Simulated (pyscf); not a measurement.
H₃Si–S–Ge:–Cl, singlet

Gas-phase minimum from PySCF at ωB97X-D3(BJ)/def2-SVP, one conformer. Other isomers of H₃Si–S–Ge:–Cl [singlet] were not searched in full and may lie lower. 

```
Si
H 1 1.4842
H 1 1.4842 2 111.54
H 1 1.4890 2 109.54 3 121.44
S 1 2.1582 2 111.04 4 114.14
Ge 5 2.2177 1 106.74 2 62.30
Cl 6 2.2058 5 100.56 1 0.04
```
Charge 0, spin multiplicity 1.

Properties at ωB97X-D3(BJ)/def2-SVP:

```json
{
  "harmonic_wavenumbers_unscaled": "72, 142, 183, 228, 389, 403, 525, 634, 648, 937, 949, 968, 2272, 2290, 2299 cm⁻¹",
  "zero_point_energy": "18.5 kcal/mol",
  "rotational_symmetry_number": "1",
  "Entropy of this conformer at 298 K and 1 atm, rigid rotor and harmonic oscillator, modes under 100 cm⁻¹ raised to 100": "351.5 J/(mol K)",
  "dipole_moment": "0.49 D"
}
```

Single-point totals, which compare only within one level (frozen core for MP2 and CC):

```tsv
level	total energy (hartree)
ωB97X-D3(BJ)/def2-TZVP	-3226.82232
PBE/def2-TZVP	-3225.99639
r²SCAN/def2-TZVP	-3226.72670
B3LYP-D3(BJ)/def2-TZVP	-3226.94012
PBE0-D3(BJ)/def2-TZVP	-3226.15317
M06-2X/def2-TZVP	-3226.76791
ωB97M-D3(BJ)/def2-TZVP	-3226.98336
HF/def2-TZVPP	-3223.20674
MP2/def2-TZVPP	-3223.92477
CCSD/def2-TZVPP	-3223.97181
CCSD(T)/def2-TZVPP	-3224.00725
```

Soft torsions are taken as harmonic, which can shift the entropy by several J/(mol K). The CCSD(T) − MP2 part came from the unnamed code, without density fitting, on the same reference. The frozen core leaves the outer d or s,p core shells of the metals and heavy elements correlated in the MP2 and CC values, and def2-TZVPP describes them poorly, so these totals are far from the basis limit. Elements up to Kr have no core potential and no relativistic terms here.
